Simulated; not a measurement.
Species: hexadecafluoro Zn phthalocyanine, charge 0, multiplicity 1, gas phase. Level: B3LYP-D3(BJ)/def2-SVP // PBE-D3(BJ)/def2-SVP. B3LYP has the VWN-RPA correlation part, as in Gaussian. The multiplicity was assumed; other spin states weren't computed. The geometry has D4h symmetry (within 0.05 Å) and had no frequency check at the DFT level, so a distortion to lower symmetry isn't ruled out. 1 Ha = 27.2114 eV.

```csv
state (all at the geometry of the parent),total energy (Ha)
"parent, N electrons",-5031.80597
N − 1 electrons,-5031.54903
N + 1 electrons,-5031.90845
```

Question: Work out the vertical ionisation energy, the vertical electron affinity, and from them the chemical potential μ = −(IE + EA)/2, the hardness η = IE − EA and the electrophilicity μ²/(2η).

Answer: IE = E(N − 1) − E(N) = 0.25694 Ha = 6.99 eV. EA = E(N) − E(N + 1) = 0.10248 Ha = 2.79 eV. Both are measured against an electron at rest far away. Fundamental gap IE − EA = 4.20 eV. The basis has no diffuse functions, which puts the anion too high, so the affinity is too small and the gap too large. μ = −(6.99 + 2.79)/2 = -4.89 eV. η = 4.20 eV. μ²/(2η) = 2.85 eV.
